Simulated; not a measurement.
The numbers below are computed, except where a source is named.
All-electron atom: Be+ in [He] 2p1 (not the ground configuration).

Level of theory: scalar-relativistic Kohn-Sham, PBEsol, spin-unpolarised, spherical densities, point nucleus; without spin polarisation the odd electron is poorly described (a radial shooting solver on a logarithmic mesh with Libxc functionals).

Energy parts (hartree):
total: -14.04405
kinetic: 13.98268
electron-nucleus: -31.39837
Hartree: 5.73702
exchange-correlation: -2.36537

Orbitals (lengths in bohr, moments of r in powers of bohr; <r^-3> diverges for s and p1/2):
orbital  occ.  eigenvalue (hartree)  <r^-3>
1s          2              -4.31931       -
2s          0              -0.50155       -
2p          1              -0.35871  0.4799

The highest occupied level is 2p at -9.761 eV. The configuration is held as typed, so some empty levels lie below it. The density falls to 0.001 e/bohr^3 at r = 3.56 bohr. Summed over all electrons, <r^2> = 7.681 bohr^2, which gives a Langevin (diamagnetic) susceptibility term of -6.08 x 10^-6 cm^3/mol.

Cost: the run behind this took 0.04 s on one thread (processor not recorded).
